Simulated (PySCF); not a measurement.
# What went wrong, or what changed?

The sound run of Ho(CH3)3 (singlet in the valence; each metal's 4f electrons, 10 of them, lie in its core potential, out of spins and levels) uses PySCF 2.14.0, RKS B3LYP, Ho lcecp-1-SVP with ECP56, C def2-SVP, H def2-SVP; non-relativistic Hamiltonian with scalar-relativistic core potentials where named; density fitting; no spin-orbit coupling, grid (50, 194), threshold 1e-8 and 55 cycles at the relaxed geometry. This run, with dm0 from free metal ions and neutral atoms, differs:

```python
mol = gto.M(atom='''
Ho     0.00000    -0.00000     0.80143
C      2.21345    -0.00507    -0.04304
H      2.28809     0.67888    -0.91231
H      2.98235     0.33717     0.68089
H      2.53576    -1.00357    -0.39688
C     -1.10233     1.91944    -0.04304
H     -1.73197     1.64211    -0.91231
H     -1.78317     2.41420     0.68089
H     -0.39877     2.69782    -0.39688
C     -1.11112    -1.91436    -0.04304
H     -0.55612    -2.32098    -0.91231
H     -1.19918    -2.75137     0.68089
H     -2.13699    -1.69425    -0.39688''',
    basis={'Ho': 'lcecp-1-SVP', 'C': 'def2-SVP', 'H': 'def2-SVP'},
    ecp={'Ho': 'lcecp-1-SVP'},
    charge=0, spin=0)
mf = dft.RKS(mol, xc='B3LYP')
mf.grids.atom_grid = (15, 26)  # f atoms: unpruned
mf = mf.density_fit()  # fitting sets: Ho AutoAux, C def2-universal-JKFIT, H def2-universal-JKFIT
mf.conv_tol = 1e-08; mf.max_cycle = 55
mf.kernel(dm0)
mf.nuc_grad_method().kernel()
```

Task: What was changed, and how did it end?

Result: The integration grid was changed. It converged in 8 cycles, 0.703 eV from the sound run, largest force component 0.76 eV/Å. These settings are unsound on purpose: the numbers aren't the compound's.
```
init E= -159.1866184897
cycle= 1 E= -157.241978470948  delta_E= 1.94  |g|= 0.278  |ddm|= 3.39
cycle= 2 E= -157.25085990684  delta_E= -0.00888  |g|= 0.206  |ddm|= 0.85
cycle= 3 E= -157.263334444494  delta_E= -0.0125  |g|= 0.0408  |ddm|= 0.404
cycle= 4 E= -157.263616781242  delta_E= -0.000282  |g|= 0.0231  |ddm|= 0.0682
cycle= 5 E= -157.263782568519  delta_E= -0.000166  |g|= 0.00235  |ddm|= 0.0369
cycle= 6 E= -157.263784440496  delta_E= -1.87e-06  |g|= 0.000295  |ddm|= 0.00544
cycle= 7 E= -157.263784464823  delta_E= -2.43e-08  |g|= 0.000112  |ddm|= 0.000579
cycle= 8 E= -157.263784468405  delta_E= -3.58e-09  |g|= 3.7e-05  |ddm|= 0.0002
Extra cycle  E= -157.263784467868  delta_E= 5.37e-10  |g|= 5.8e-05  |ddm|= 0.000111
converged SCF energy = -157.263784467868
```

Run from Python with OMP_NUM_THREADS=2; the lines above give its settings. Where DIIS fails, smearing, a level shift and second-order steps follow.
It took 3.8 s on 2 threads of Arm Neoverse V1 (shared host).

An lcecp potential fixes the number of 4f electrons, so in runs with it no electron can move into or out of that shell.
